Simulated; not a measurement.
`C[Si](F)(Cl)Br` + H₂ → `C[SiH](F)Br` + HCl at 600 K and 1 bar (hydrogenolysis of the Si–Cl bond).

Isolated molecules relaxed with PBE0-D4/def2-TZVP; ΔE leaves out vibrations. CBS: MP2 limit from def2 TZ/QZ plus the TZ coupled-cluster correction, frozen cores. This one scheme is used for every species. For Br outer-core shells are correlated without core-valence functions, which leaves a few kJ/mol of doubt a bond. Scalar relativity is left out up to krypton.

```csv
species,CCSD(T)/CBS energy (Eh),H − E (kJ/mol),S (J/(mol·K))
`C[Si](F)(Cl)Br`,-3462.01883,170.5,441.6
H₂,-1.17544,43.9,150.8
`C[SiH](F)Br`,-3002.78099,180.9,403.4
HCl,-460.38127,35.4,207.2
```

H − E and S are ideal-gas, rigid-rotor, harmonic terms from PBE0-D4/def2-TZVP, for one conformer and one mirror image of each species. For small species the MP2-based limit differs from directly extrapolated CCSD(T) by up to some mEh (0.8 for H₂); such offsets cancel only in part. 1 Eh = 2625.50 kJ/mol, R = 8.31446 J/(mol·K).

**Question.** By hand: ΔE, ΔH, ΔS and ΔG.

**Answer.** ΔE = (-3002.78099) + (-460.38127) − (-3462.01883) − (-1.17544) = 0.03201 Eh = 84.0 kJ/mol. Δ(H − E) = 180.9 + 35.4 − 170.5 − 43.9 = 1.9, so ΔH = 85.9 kJ/mol. ΔS = 403.4 + 207.2 − 441.6 − 150.8 = 18.2 J/(mol·K). ΔG = 85.9 − 600 × (18.2)/1000 = 75.0 kJ/mol.

**Question.** By hand: the equilibrium constant, and the temperature at which ΔG would vanish if ΔH and ΔS stayed fixed.

**Answer.** log₁₀ K = −ΔG/(RT ln 10) = -6.5. ΔG = 0 at ΔH/ΔS = 4720 K, far beyond where these terms or the molecules hold.

ΔH outweighs TΔS. A doubt of 5 kJ/mol in ΔE shifts log₁₀ K by 0.4 here. Other conformers and mirror images would add mixing entropy, several J/(mol·K) or more a flexible species. These are equilibria of isolated gas molecules and say nothing of rates. Largest T1 diagnostic: 0.009 (customary marks: 0.02 for closed shells, 0.045 for open ones).

Wall times of runs on species here (2 to 8 atoms): PBE0-D4/def2-TZVP relaxation (4 runs), 0.15 to 30 s each; PBE0-D4/def2-TZVP vibrational analysis (4 runs), 0.15 s to 2.5 min each. They ran on 2 to 4 threads of Intel Xeon Platinum 8259CL (where recorded). Some hosts were shared, and the program was a development build.
